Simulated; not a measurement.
AlC4N4, that is [Al(CN)4]- with one electron fewer. Charge 0, multiplicity 2. Geometry r2SCAN-D4/def2-SVPD, that of the charge -1 singlet; atoms count from 1.

| atom | x (Å) | y (Å) | z (Å) |
| --- | --- | --- | --- |
| Al1 | -0.002 | 0.000 | 0.001 |
| C2 | 0.461 | 0.608 | 1.822 |
| N3 | 0.744 | 0.968 | 2.894 |
| C4 | -0.299 | -1.953 | 0.015 |
| N5 | -0.476 | -3.105 | 0.022 |
| C6 | 1.480 | 0.433 | -1.231 |
| N7 | 2.355 | 0.691 | -1.957 |
| C8 | -1.647 | 0.911 | -0.602 |
| N9 | -2.617 | 1.447 | -0.964 |

The gap within one spin of the charge 0 doublet nearly closes, so an electron or hole may be smeared out by delocalisation error.

(1) Estimate the Mulliken populations from the PBE/def2-TZVPD orbitals of the program.

(2) Where does the spin sit?

(3) And the Mayer bond orders between heavy atoms (over 0.3)?

## Answers

(1) 
| atom | charge (e) | spin (α − β) |
| --- | --- | --- |
| Al1 | -0.11 | 0.05 |
| C2 | 0.14 | 0.05 |
| N3 | -0.11 | 0.19 |
| C4 | 0.14 | 0.05 |
| N5 | -0.11 | 0.19 |
| C6 | 0.14 | 0.05 |
| N7 | -0.11 | 0.19 |
| C8 | 0.14 | 0.05 |
| N9 | -0.11 | 0.19 |
Mulliken values depend strongly on the basis. With diffuse functions, as here, like atoms can get unlike values, and bond orders can come out too low or too high.

(2) Summed by element: Al 0.05, C 0.19, N 0.76, of 1 unpaired in all. Largest on single atoms: N3 0.19, N7 0.19, N9 0.19.

(3) Al1–C2 0.80 (1.98 Å); Al1–C4 0.80 (1.97 Å); Al1–C6 0.80 (1.97 Å); Al1–C8 0.80 (1.98 Å); C2–N3 2.48 (1.17 Å); C4–N5 2.48 (1.17 Å); C6–N7 2.49 (1.17 Å); C8–N9 2.49 (1.17 Å).
